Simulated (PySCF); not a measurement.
Mapped SMILES: `[cH:1]1[cH:2][cH:3][n:4]2[cH:5][n:6][cH:7][c:8]2[cH:9]1`; H(Xn) means a hydrogen on atom n.

[PySCF: structure optimised with PBE0-D3(BJ)/def2-SVP; spin–spin couplings from B3LYP/pcJ-1 (without the spin–dipole term); B97-2/pcSseg-1 with gauge-including orbitals; in vacuum; one computed conformer; non-relativistic Hamiltonian]

Q: Predict the 2D correlation tables (HSQC, COSY, HMBC).

A: 

HSQC (one-bond C–H):
| δH | δC | ¹J(C,H) (Hz) |
| --- | --- | --- |
| 7.93 (H(C5)) | 126.4 (C5) | 222 |
| 7.79 (H(C3)) | 123.4 (C3) | 189 |
| 7.58 (H(C7)) | 122.8 (C7) | 202 |
| 7.45 (H(C9)) | 122.0 (C9) | 172 |
| 6.65 (H(C1)) | 119.8 (C1) | 173 |
| 6.51 (H(C2)) | 115.1 (C2) | 173 |

COSY cross peaks (|J| ≥ 2 Hz):
| δH | δH | abs. J (Hz) | bonds |
| --- | --- | --- | --- |
| 7.79 (H(C3)) | 6.51 (H(C2)) | 8.2 | 3 |
| 7.45 (H(C9)) | 6.65 (H(C1)) | 10.2 | 3 |
| 6.65 (H(C1)) | 6.51 (H(C2)) | 7.2 | 3 |

HMBC (two and three bonds, |J| ≥ 2.5 Hz):
| δH | δC [abs. J in Hz] |
| --- | --- |
| 7.93 (H(C5)) | 131.9 (C8) [2.8], 122.8 (C7) [11.1] |
| 7.79 (H(C3)) | 131.9 (C8) [4.8], 126.4 (C5) [2.5], 119.8 (C1) [7.5], 115.1 (C2) [3.3] |
| 7.58 (H(C7)) | 131.9 (C8) [19.7], 126.4 (C5) [13.2] |
| 7.45 (H(C9)) | 131.9 (C8) [7.5], 115.1 (C2) [9.1] |
| 6.65 (H(C1)) | 131.9 (C8) [8.7], 123.4 (C3) [8.1], 115.1 (C2) [2.8] |
| 6.51 (H(C2)) | 123.4 (C3) [4.8], 122.0 (C9) [8.0] |

Scale: ¹H (σ = 31.38 ppm) and ¹³C (σ = 183.69 ppm) vs TMS (reference shieldings calculated alike).

Short H···H contacts in this conformer between protons four or more bonds apart (candidates for NOE cross peaks, intensity ∝ r⁻⁶): H(C3)···H(C5) 2.68 Å.

Unscaled 3J(H,H) at this level run about 10 % above measured values. Shifts are as computed. Against solution values, carbons near 30 ppm lie about +1 ppm off and those near 130 ppm about +2 ppm. Of 1211 compounds with measured shifts, 218 miss one by over three times the rms of a fit or turn the order of signals round; such compounds aren't used in these exercises.

Wall-clock times with 15 atoms in the input: B97-2/pcSseg-1 NMR shielding, 21 s; B3LYP/pcJ-1 indirect spin-spin coupling, 46 s. They ran on one thread (processor not recorded). This isn't a like-for-like benchmark.
